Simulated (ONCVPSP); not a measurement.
**neptunium (Np): one change to an ONCV potential, before and after**

ONCVPSP 4.0.1 input, shortened (lines: element, Z, core and valence counts, functional; n l f; lmax; l rc ep ncon nbas qcut; lloc lpopt rc5 dvloc0; l nproj debl; icmod fcfact rcfact), PBEsol, scalar-relativistic:

```
  Np 93.00   13    6  -116133      upf
    1    0    2.00
    2    0    2.00
    2    1    6.00
    3    0    2.00
    3    1    6.00
    3    2   10.00
    4    0    2.00
    4    1    6.00
    4    2   10.00
    4    3   14.00
    5    0    2.00
    5    1    6.00
    5    2   10.00
    5    3    4.00
    6    0    2.00
    6    1    6.00
    6    2    1.00
    7    0    1.50
    7    1    0.50
    3
    0    2.70    0.00    3    7    3.70
    1    2.75    0.00    4    8    6.30
    2    2.50    0.00    4    7    4.40
    3    1.70    0.00    4    9   11.20
    3    5    1.70    0.00
    0    2    0.30
    1    2    2.60
    2    2    3.60
    3    0    0.80
    2    0.65    1.15
```

Change: d: rc 3.6.

Cutoffs: the cutoffs (Ha) at which the residual kinetic energy of the hardest occupied pseudo-wave falls to 1 and 0.1 mHa per electron; they do not see the model core or the augmentation charge, which bear on the density cutoff. Errors are all-electron minus pseudo energies relative to the spin-unpolarised reference configuration.

Q: What does the change do?

A: The potential gets neither clearly harder nor softer (44 Ha and 50 Ha → 44 Ha and 50 Ha); both files keep a bound ghost (p, s); the errors of the 4 common tests hardly move.

| quantity | base | changed |
| --- | --- | --- |
| cutoff, loose | 44 Ha | 44 Ha |
| cutoff, tight | 50 Ha | 50 Ha |
| loose cutoff by channel | s 3.4 Ha, p 9.0 Ha, d 4.8 Ha, f 44 Ha | s 3.4 Ha, p 9.0 Ha, d 5.1 Ha, f 44 Ha |
| bound ghosts | s, p | s, p |
| GHOST(+) flags under 300 eV | d at 106.3 eV | d at 99.8 eV |
| error for 5f4 6s2 6p6 6d1 7s2 7p0, meV [ΔE -1.64 eV] | -0.1 | -0.1 |
| error for 5f4 6s2 6p6 6d1 7s1 7p0, meV [ΔE 5.22 eV] | -3.6 | -3.6 |
| error for 5f4 6s2 6p6 6d1 7s0 7p0, meV [ΔE 17.46 eV] | -19 | -19 |
| error for 5f3 6s2 6p6 6d1 7s2 7p0, meV [ΔE 7.99 eV] | +47 | +51 |
| s: phases at 2.74 bohr within 0.05 rad from the reference energy up to (Ha; the scan ends near 5) | 2.1 | 2.1 |
| p: phases at 2.79 bohr within 0.05 rad from the reference energy up to (Ha; the scan ends near 5) | 4.3 | 4.3 |
| f: phases at 1.73 bohr within 0.05 rad from the reference energy up to (Ha; the scan ends near 5) | 1.8 | 1.8 |
| rms error of d²Exc/dni dnj with the model core, mHa | 1.24 | 1.24 |

 A true bound ghost makes a file unfit for plane-wave use even where its test errors are small: the radial tests pick states by their node count and pass the ghost by.

The phases are scanned on a grid, which can step over a narrow ghost, so a range of agreement may be shorter than given.

Timing: of two timed runs behind this, the shorter took 7.1 s of wall time and the longer 7.7 s, on one thread (processor not recorded).
